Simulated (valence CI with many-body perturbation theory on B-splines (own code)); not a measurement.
**Which ion has this spectrum?**

A relativistic CI+MBPT calculation for an atom or ion with 82 electrons gives these levels (eV):

| J | Parity | E | g |
| --- | --- | --- | --- |
| 0 | even | 0.000 |  |
| 3 | even | 12.346 | 0.83 |
| 2 | even | 13.177 | 0.88 |
| 3 | even | 14.352 | 1.19 |
| 4 | even | 14.685 | 1.09 |
| 1 | even | 15.995 | 1.50 |
| 2 | even | 17.268 | 1.16 |
| 4 | even | 26.661 | 0.83 |
| 2 | even | 27.627 | 0.71 |
| 5 | even | 27.955 | 1.03 |
| 3 | even | 28.398 | 1.07 |
| 4 | even | 28.463 | 1.07 |
| 6 | even | 29.046 | 1.15 |
| 3 | even | 29.421 | 0.99 |

The energies are calculated, with errors of perhaps 500 cm⁻¹, more in some levels.

(1) Which is it?
A. U10+
B. Pu12+
C. Bk15+
D. Am13+

Answers

(1) B. Pu12+, ground level (6s^2 6p1/2^2) J=0.

The run behind this took 9.2 min of wall time on one thread of Intel Xeon at 2.3 GHz. The host was shared, so the time is rough.
